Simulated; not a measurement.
System: C₃H₅O₂, charge 0, multiplicity 2. It need not be the lowest isomer of its formula. 
Geometry from a B3LYP-D3(BJ)/def2-TZVP optimisation:
```xyz
10

C     -1.9893     0.0258     0.2244
C     -0.7832     0.4205    -0.5369
C      0.5100    -0.0831     0.0591
O      0.6253    -0.7464     1.0544
O      1.5729     0.3108    -0.6822
H     -1.8982    -0.5695     1.1194
H     -2.9657     0.3352    -0.1176
H     -0.8192     0.0699    -1.5779
H     -0.6937     1.5118    -0.6317
H      2.3661    -0.0420    -0.2496
```
Charge 0, spin multiplicity 2.

Computed values are from the program. Valence correlation only, unless marked. Open shells are spin-unrestricted. Spin-orbit coupling is left out. Non-relativistic. CBS marks a two-point X^-3 extrapolation of the correlation energy; Hartree-Fock from the larger set. The bracket is a focal-point correction in the basis named.

**Question.** What is the total energy at RI-MP2/CBS(cc-pVTZ,cc-pVQZ)+[CCSD(T)-MP2]/cc-pVTZ?

**Answer.** -267.4557 Eh.

**Question.** What is the dipole moment at CCSD(T)/aug-cc-pVDZ?

**Answer.** 1.66 D.

**Question.** What is the T1 diagnostic at CCSD/cc-pVTZ?

**Answer.** 0.015.

**Question.** What is the atomisation energy De at RI-MP2/CBS(cc-pVTZ,cc-pVQZ)+[CCSD(T)-MP2]/cc-pVTZ?

**Answer.** 4130.0 kJ/mol.
